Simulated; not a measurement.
All-electron atom: Er3+ in [Kr] 4d10 4f(5/2: 6, 7/2: 6) 5s2 5p(1/2: 2, 3/2: 3) (not the ground configuration).

All-electron calculation, Dirac Kohn-Sham, relativistic LDA (MacDonald-Vosko exchange, VWN5 correlation), spin-unpolarised, spherical densities, finite nucleus; Fermi nuclear charge, rms radius 5.2516 fm. Program: a radial shooting solver on a logarithmic mesh with Libxc functionals.

Energy parts (eV):
total: -355503.15
kinetic: 390920.68
electron-nucleus: -877360.77
Hartree: 137644.34
exchange-correlation: -6707.40

Orbitals (lengths in bohr, moments of r in powers of bohr; <r^-3> diverges for s and p1/2; r(90%) holds 90 % of the orbital's charge):
orbital  occ.  eigenvalue (eV)  r(90%)  <r^-3>  small-component weight
1s1/2       2        -56942.42  0.0371       -                6.43e-02
2s1/2       2        -9597.479   0.134       -                1.44e-02
2p1/2       2        -9153.705   0.118       -                1.44e-02
2p3/2       4        -8247.640   0.128   12090                1.33e-02
3s1/2       2        -2172.640   0.332       -                4.63e-03
3p1/2       2        -1975.812   0.323       -                4.58e-03
3p3/2       4        -1785.362   0.342    2638                4.25e-03
3d3/2       4        -1445.643   0.314   450.6                4.14e-03
3d5/2       6        -1403.780   0.320   394.1                4.04e-03
4s1/2       2        -450.5875   0.733       -                1.49e-03
4p1/2       2        -371.6543   0.756       -                1.41e-03
4p3/2       4        -328.6469   0.801   595.4                1.29e-03
4d3/2       4        -197.9545   0.871   86.98                1.11e-03
4d5/2       6        -190.1097   0.888   74.69                1.07e-03
4f5/2       6         -32.5930    1.37   11.06                6.49e-04
4f7/2       6         -31.4891    1.40   10.56                6.33e-04
5s1/2       2         -80.2725    1.79       -                3.09e-04
5p1/2       2         -58.4523    2.03       -                2.47e-04
5p3/2       3         -52.7604    2.17   77.73                2.17e-04

The highest occupied level is 4f7/2 at -31.489 eV. Summed over all electrons, <r^2> = 32.93 bohr^2, which gives a Langevin (diamagnetic) susceptibility term of -26.1 x 10^-6 cm^3/mol. The density falls to 0.001 e/bohr^3 at r = 3.16 bohr. The electron density at the nucleus is 8.609e+05 e/bohr^3.

Run time: the run behind this took 0.14 s (wall time) on one thread (processor not recorded).
